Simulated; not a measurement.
Born–Oppenheimer molecular dynamics of H9NOSi2 (13 atoms, charge 0, multiplicity 1). It starts at the highest image of a converged band. Of that band: Neighbouring images differ by up to 2.3 eV, so the band resolves the path poorly. A vibrational analysis at the climbing image gives one clearly imaginary mode, 1392i cm⁻¹: a first-order saddle point.

Computed with RKS B3LYP-D4/6-31G* in the program.

```yaml
ensemble: NVE (velocity Verlet)
time_step: 0.5 fs
steps_asked: 200
starting_velocities_drawn_for: 100 K
seed: 4470
```

First frame:

```xyz
13
Properties=species:S:1:pos:R:3
Si 0.069 -0.305 -0.011
O -0.449 -1.060 1.736
Si -1.434 -0.566 2.990
H -2.773 -1.202 2.854
H -0.826 -0.984 4.280
H -1.610 0.913 2.993
H 1.026 -0.063 -1.141
H -0.305 1.061 0.435
N -1.006 -1.379 -0.796
H -1.700 -1.934 -0.317
H -0.896 -1.608 -1.774
H 1.488 -0.748 0.904
H 0.799 -0.974 1.575
```

Task: What does the run give?

Result: All steps were run.

```
steps done                                               : 200
time covered                                             : 100 fs
mean temperature over the second half                    : 907 K
spread of the potential energy over the second half      : 5.6 meV per atom
mean potential energy of the second half above the start : -88.3 meV per atom
```

The conserved energy stayed within 0.24 meV per atom of its start (net change 0.052 meV per atom), so the integration is sound. The kinetic energy rose, since the run started high on the potential surface and went downhill. It ends in pieces (H4OSi + H5NSi), so much of that is their flight and rotation, not heat. A run of 0.1 ps of so small a system gives no equilibrium averages. The orbitals stay closed-shell, which can raise the energy where a bond breaks towards radicals; this wasn't checked here.

Task: What happens to the structure?

Result: Between its relaxed ends the band would form Si1–H12, O2–H13 and break Si1–O2, H12–H13. These pairs go: Si1–H12 1.75 → 1.51 Å, O2–H13 1.26 → 1.04 Å, Si1–O2 1.97 → 4.87 Å, H12–H13 0.99 → 5.93 Å. In the last frame they stand as after the step (other bonds may differ from the relaxed reactants and products). It ends as H4OSi + H5NSi. Pairs count as bonded within 1.25 times the sum of covalent radii (0.12 Å more for H–H). Another seed would give other details.

Task: How do temperature and energy run in time?

Result: 
```tsv
time (fs)	T (K)	potential energy less start (eV)	conserved less start (meV/atom)
0.0	100	0.000	0.00
3.0	80	0.029	0.01
6.0	70	0.042	0.02
9.0	100	0.000	0.03
12.0	235	-0.193	-0.05
15.0	380	-0.398	0.03
18.0	514	-0.590	-0.02
21.0	638	-0.767	-0.11
24.0	628	-0.748	0.13
27.0	684	-0.831	-0.02
30.0	804	-1.002	-0.09
33.0	818	-1.019	0.13
36.0	849	-1.065	-0.03
39.0	892	-1.128	-0.11
42.0	838	-1.048	0.13
45.0	891	-1.124	-0.01
48.0	942	-1.199	-0.13
51.0	888	-1.120	0.08
54.0	854	-1.072	0.00
57.0	854	-1.073	-0.09
60.0	839	-1.050	0.11
63.0	925	-1.173	-0.02
66.0	995	-1.273	-0.11
69.0	952	-1.211	0.08
72.0	906	-1.146	0.02
75.0	931	-1.184	-0.16
78.0	854	-1.071	0.02
81.0	828	-1.035	0.05
84.0	936	-1.191	-0.20
87.0	887	-1.119	-0.02
90.0	886	-1.118	0.05
93.0	984	-1.259	-0.21
96.0	929	-1.179	-0.06
99.0	907	-1.147	0.05
```

Time of the run: 6.6 min on 2 threads of Arm Neoverse V2 (shared host), peak memory 0.18 GiB.
